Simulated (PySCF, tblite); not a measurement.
Isomers of C6H12OSi2. Method: GFN2-xTB as coded in tblite; computed harmonic values from a numerical Hessian at the method's own geometry, unscaled. The method is semi-empirical: single wavenumbers can be off by several per cent or more. Modes of hydrogen on silicon can be 10 to 20 % off. One conformer each.

Electronic energies: PBE0/pcSseg-1 single points on the GFN2-xTB geometries (PySCF, gas phase).

```
                       SMILES  electronic energy, lowest = 0 (kcal/mol)
      CCC1=C[SiH2]C=C[SiH2]O1                                      41.6
 CC1=C2[SiH2]O[SiH2][C@H]2CC1                                       0.0
C#C[Si@]1(C)C[C@H](O[SiH3])C1                                      69.5
 C#C[SiH2][Si@H]1C[C@H](CO)C1                                      96.1
      C[SiH2]c1ccc(C[SiH3])o1                                      48.8
```

**Question.** How do GFN2-xTB zero-point energies change the relative energies?

**Answer.** 
```
                       SMILES  ZPE (kcal/mol)  of it from modes above 1550 cm⁻¹  electronic (kcal/mol)  with ZPE, lowest = 0 (kcal/mol)  lowest mode (cm⁻¹)  rings
 CC1=C2[SiH2]O[SiH2][C@H]2CC1           100.3                              49.5                    0.0                              0.0                  81      2
      CCC1=C[SiH2]C=C[SiH2]O1            98.0                              51.8                   41.6                             39.3                  30      1
      C[SiH2]c1ccc(C[SiH3])o1            95.9                              49.0                   48.8                             44.4                  21      1
C#C[Si@]1(C)C[C@H](O[SiH3])C1            97.9                              52.0                   69.5                             67.1                  29      1
 C#C[SiH2][Si@H]1C[C@H](CO)C1            98.2                              51.9                   96.1                             93.9                 10i      1
```

The zero-point energies span 4.4 kcal/mol, from `C[SiH2]c1ccc(C[SiH3])o1` to `CC1=C2[SiH2]O[SiH2][C@H]2CC1`. Slightly imaginary modes are left out of the zero-point energy: `C#C[SiH2][Si@H]1C[C@H](CO)C1` 10.0i cm⁻¹. The order is unchanged.

**Question.** And how do the electronic energies of GFN2-xTB itself compare?

**Answer.** `CC1=C2[SiH2]O[SiH2][C@H]2CC1` 0.0; `CCC1=C[SiH2]C=C[SiH2]O1` 60.8; `C[SiH2]c1ccc(C[SiH3])o1` 65.4; `C#C[Si@]1(C)C[C@H](O[SiH3])C1` 89.9; `C#C[SiH2][Si@H]1C[C@H](CO)C1` 134.3 kcal/mol, lowest = 0. Against the energies above, taken from the same isomer `CC1=C2[SiH2]O[SiH2][C@H]2CC1`, the largest difference is 38.2 kcal/mol.

**Question.** What do entropy and thermal enthalpy add at 298.15 K and 1 bar (rigid rotor, harmonic oscillator, one conformer each)?

**Answer.** 
```json
{"SMILES": "CC1=C2[SiH2]O[SiH2][C@H]2CC1", "point group": "C1", "symmetry number": "1", "S (cal/(mol K))": "98.9", "H − H(0) (kcal/mol)": "7.22", "ZPE + H − H(0) − TS (kcal/mol)": "78.0"}
{"SMILES": "CCC1=C[SiH2]C=C[SiH2]O1", "point group": "C1", "symmetry number": "1", "S (cal/(mol K))": "107.7", "H − H(0) (kcal/mol)": "7.96", "ZPE + H − H(0) − TS (kcal/mol)": "73.9"}
{"SMILES": "C#C[Si@]1(C)C[C@H](O[SiH3])C1", "point group": "C1", "symmetry number": "1", "S (cal/(mol K))": "114.7", "H − H(0) (kcal/mol)": "8.79", "ZPE + H − H(0) − TS (kcal/mol)": "72.5"}
```

Not tabulated: `C[SiH2]c1ccc(C[SiH3])o1` (lowest mode only 21 cm⁻¹); `C#C[SiH2][Si@H]1C[C@H](CO)C1` (lowest mode only 10i cm⁻¹).

Wall times with 21 atoms in the input: PBE0/pcSseg-1 NMR shielding in PySCF (5 runs), 40 s to 3.1 min each. They ran on one thread of various Arm Neoverse and Intel Xeon processors. Each time covers all that its run computed. The hosts were shared, so the times are rough.
